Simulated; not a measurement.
Geometry optimisation of C3H9Ga⁺, that is GaMe3 with one electron fewer.

```yaml
crystal:
  periodic: [false, false, false]
  atoms:
    - {symbol: Ga, position_ang: [-0.000272, 0.000534, -0.008898]}
    - {symbol: C, position_ang: [1.971665, -0.023314, -0.015360]}
    - {symbol: H, position_ang: [2.399266, -1.036394, -0.062429]}
    - {symbol: H, position_ang: [2.356395, 0.469663, 0.894391]}
    - {symbol: H, position_ang: [2.360203, 0.558221, -0.868837]}
    - {symbol: C, position_ang: [-0.966984, 1.719523, -0.005724]}
    - {symbol: H, position_ang: [-1.567584, 1.810931, 0.916085]}
    - {symbol: H, position_ang: [-1.682278, 1.760844, -0.844889]}
    - {symbol: H, position_ang: [-0.304591, 2.596053, -0.070584]}
    - {symbol: C, position_ang: [-1.004913, -1.696286, 0.011087]}
    - {symbol: H, position_ang: [-2.096642, -1.560588, -0.019500]}
    - {symbol: H, position_ang: [-0.755119, -2.271961, 0.919286]}
    - {symbol: H, position_ang: [-0.709156, -2.327218, -0.844629]}
basis:
  gaussian: {orbitals: def2-SVP}
total_charge: 1
magnetization: {spin_polarized: true, initial_magnetization: 1}
hamiltonian: {xc: r2scan, dispersion: d4}
scf: {lower_state_search: "off"}
output: {orbitals: {seedname: orbitals}}
relax: {f_tol: 0.02, max_steps: 100}
```

```sh
$ dft run in.yaml --threads 4 --pin off --events-out ev --progress --plain --max-ram 3916MiB
```

Shortened log:

```
Functional definition: r2SCAN
mean field -55615.42847495 eV, -2043.8292989630 hartree, gradient 2.3e-6 eV, S^2 0.756683; 0 other end points of the search recorded, 0 dependent functions left out
relax step   1: F+E_penalty+E_count = -55615.47665536 eV  Δ(F+E_penalty+E_count) = +0.000e0 eV  max|allowed force component| = 2.647e0 eV/Å  Δτ_max = 0.0000 Å  (55 SCF iters, accepted)
mean field -55615.95233482 eV, -2043.8485504583 hartree, gradient 3.0e-6 eV, S^2 0.756794; 0 other end points of the search recorded, 0 dependent functions left out
relax step   2: F+E_penalty+E_count = -55616.00071878 eV  Δ(F+E_penalty+E_count) = -5.241e-1 eV  max|allowed force component| = 1.649e0 eV/Å  Δτ_max = 0.1921 Å  (26 SCF iters, accepted)
mean field -55616.11709257 eV, -2043.8546051939 hartree, gradient 2.6e-6 eV, S^2 0.756420; 0 other end points of the search recorded, 0 dependent functions left out
relax step   3: F+E_penalty+E_count = -55616.16561317 eV  Δ(F+E_penalty+E_count) = -1.649e-1 eV  max|allowed force component| = 6.773e-1 eV/Å  Δτ_max = 0.1138 Å  (26 SCF iters, accepted)
mean field -55616.20709271 eV, -2043.8579126381 hartree, gradient 2.4e-6 eV, S^2 0.755794; 0 other end points of the search recorded, 0 dependent functions left out
relax step   4: F+E_penalty+E_count = -55616.25553554 eV  Δ(F+E_penalty+E_count) = -8.992e-2 eV  max|allowed force component| = 4.859e-1 eV/Å  Δτ_max = 0.1942 Å  (25 SCF iters, accepted)
mean field -55616.23055542 eV, -2043.8587748767 hartree, gradient 3.8e-6 eV, S^2 0.755456; 0 other end points of the search recorded, 0 dependent functions left out
relax step   5: F+E_penalty+E_count = -55616.27931087 eV  Δ(F+E_penalty+E_count) = -2.378e-2 eV  max|allowed force component| = 3.370e-1 eV/Å  Δτ_max = 0.1035 Å  (20 SCF iters, accepted)
mean field -55616.23723300 eV, -2043.8590202730 hartree, gradient 2.8e-6 eV, S^2 0.755417; 0 other end points of the search recorded, 0 dependent functions left out
relax step   6: F+E_penalty+E_count = -55616.28606689 eV  Δ(F+E_penalty+E_count) = -6.756e-3 eV  max|allowed force component| = 9.717e-2 eV/Å  Δτ_max = 0.0548 Å  (21 SCF iters, accepted)
mean field -55616.23773408 eV, -2043.8590386874 hartree, gradient 2.3e-6 eV, S^2 0.755360; 0 other end points of the search recorded, 0 dependent functions left out
relax step   7: F+E_penalty+E_count = -55616.28655207 eV  Δ(F+E_penalty+E_count) = -4.852e-4 eV  max|allowed force component| = 5.624e-2 eV/Å  Δτ_max = 0.0151 Å  (23 SCF iters, accepted)
mean field -55616.23811235 eV, -2043.8590525887 hartree, gradient 1.4e-6 eV, S^2 0.755393; 0 other end points of the search recorded, 0 dependent functions left out
relax step   8: F+E_penalty+E_count = -55616.28695745 eV  Δ(F+E_penalty+E_count) = -4.054e-4 eV  max|allowed force component| = 8.053e-3 eV/Å  Δτ_max = 0.0118 Å  (19 SCF iters, accepted)
Total energy: -55616.28697026 eV, -2043.8608480837 hartree
Atom 0 at     0.214795    -0.402057    -0.006770 Å, force    -0.001241    -0.003780     0.002183 eV/Å
Atom 1 at     2.047875     0.192898    -0.020063 Å, force     0.005187     0.006294     0.002359 eV/Å
Atom 2 at     2.696992    -0.697983    -0.042897 Å, force     0.005470    -0.008053    -0.000186 eV/Å
Atom 3 at     2.260235     0.779964     0.886874 Å, force     0.001649     0.002893    -0.000808 eV/Å
Atom 4 at     2.243163     0.814289    -0.907344 Å, force     0.000114     0.001737    -0.002631 eV/Å
Atom 5 at    -0.893258     1.624799     0.000927 Å, force     0.000953     0.005593     0.003366 eV/Å
Atom 6 at    -1.406976     1.471426     0.958263 Å, force    -0.000696     0.000984    -0.003054 eV/Å
Atom 7 at    -1.472505     1.455000    -0.914972 Å, force     0.000452     0.001319     0.000644 eV/Å
Atom 8 at    -0.072760     2.347532    -0.033438 Å, force    -0.004498     0.000046    -0.000154 eV/Å
Atom 9 at    -1.210429    -1.695701     0.015764 Å, force    -0.003168    -0.002514    -0.001361 eV/Å
Atom 10 at    -2.206107    -1.232602    -0.005936 Å, force    -0.005499     0.001468    -0.000251 eV/Å
Atom 11 at    -1.108592    -2.303336     0.930526 Å, force     0.000403    -0.002574     0.002304 eV/Å
Atom 12 at    -1.092444    -2.354220    -0.860936 Å, force     0.000873    -0.003413    -0.002412 eV/Å
Dipole moment:    -0.114176     0.215743     0.001812 e Å
Checks for a lower state left out: stability, starts, cluster_reference, orbital_swaps, neighbouring_geometries, increment
```

Run time 22 s (4 threads of Arm Neoverse V2 on a shared host).

The relaxation made no stability test and no search for a lower SCF solution.
